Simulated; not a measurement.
Values are calculated unless marked as measured or tabulated.
All-electron atom: Cf V in [Xe] 4f14 5d10 5f8 6p6 7p2 (not the ground configuration).

Level of theory: scalar-relativistic Kohn-Sham, BLYP, spin-polarised, spherical densities, finite nucleus; open shells are filled with parallel spins first (spin-orbit coupling, left out, can overturn this in heavy ions); Fermi nuclear charge, rms radius 5.84 fm (estimated from 0.836 A^(1/3) + 0.57 fm) (a radial shooting solver on a logarithmic mesh with Libxc functionals).

Energy parts (hartree):
part                       energy
total                 -32905.6274
kinetic                39776.4456
electron-nucleus      -84076.8155
Hartree                11923.5983
exchange-correlation    -528.8558

Orbitals (lengths in bohr, moments of r in powers of bohr; <r^-3> diverges for s and p1/2):
orbital  occ.  eigenvalue (hartree)  <r^-3>       <r^4>
1s up       1             -4981.777       -   1.389e-07
1s down     1             -4981.776       -   1.389e-07
2s up       1             -956.7339       -  0.00001840
2s down     1             -956.7323       -  0.00001840
2p up       3             -776.6783   62460  0.00001794
2p down     3             -776.6765   62460  0.00001794
3s up       1             -248.1358       -   0.0006471
3s down     1             -248.1019       -   0.0006470
3p up       3             -198.8737   15530   0.0008121
3p down     3             -198.8377   15540   0.0008120
3d up       5             -160.1356    1623   0.0006329
3d down     5             -160.1071    1623   0.0006328
4s up       1             -67.20074       -     0.01265
4s down     1             -67.17847       -     0.01265
4p up       3             -51.14392    4225     0.01817
4p down     3             -51.12525    4223     0.01816
4d up       5             -36.39944   407.4     0.02241
4d down     5             -36.37858   407.2     0.02237
4f up       7             -21.30343   93.42     0.02337
4f down     7             -21.27061   93.41     0.02328
5s up       1             -17.13876       -      0.2101
5s down     1             -17.03459       -      0.2081
5p up       3             -12.02486    1073      0.3511
5p down     3             -11.89290    1082      0.3479
5d up       5              -7.01926   87.15      0.6623
5d down     5              -6.86647   87.97      0.6600
6s up       0              -4.21853       -       4.112
6s down     0              -4.08491       -       4.274
6p up       3              -2.86742   209.3       8.676
6p down     3              -2.76949   199.8       9.111
5f up       7              -2.38946   11.72       2.740
5f down     1              -2.23703   11.59       2.960
6d up       0              -1.60709   12.28       28.73
6d down     0              -1.54656   11.74       29.22
7p up       2              -1.10653   47.27       161.2

The highest occupied level is 7p up at -30.110 eV. The configuration is held as typed, so some empty levels lie below it. Summed over all electrons, <r^2> = 61.39 bohr^2, which gives a Langevin (diamagnetic) susceptibility term of -48.6 x 10^-6 cm^3/mol.

Cost: the run behind this took 0.32 s of wall time on one thread (processor not recorded).
